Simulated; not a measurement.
Harmonic frequencies (cm⁻¹) at PBE0-D4/def2-TZVP from the program: 64, 90, 147, 208, 222, 244, 428, 503, 555, 629, 651, 661, 681, 699, 782, 864, 906, 914, 919, 929, 953, 969, 989, 1156, 1306, 1557, 2212, 2221, 2234, 2249, 2251, 2265, 3188.

(1) Which molecule is it?
A. `N[C@H]1O[Si@@H]1[SiH3]`
B. `CC(Cl)CCl`
C. `C=C(N)[SiH](O)[InH2]`
D. `[SiH3]C1=C=CN1[SiH3]`

## Answers

(1) D.

Wall times of runs on species here: PBE0-D4/def2-TZVP vibrational analysis (4 runs), 2 to 3.1 min each. They ran on 2 to 4 threads of various AMD EPYC, Arm Neoverse and Intel Xeon processors, plus one NVIDIA H100 GPU for one of the runs. Shared hosts and GPUs; development build.
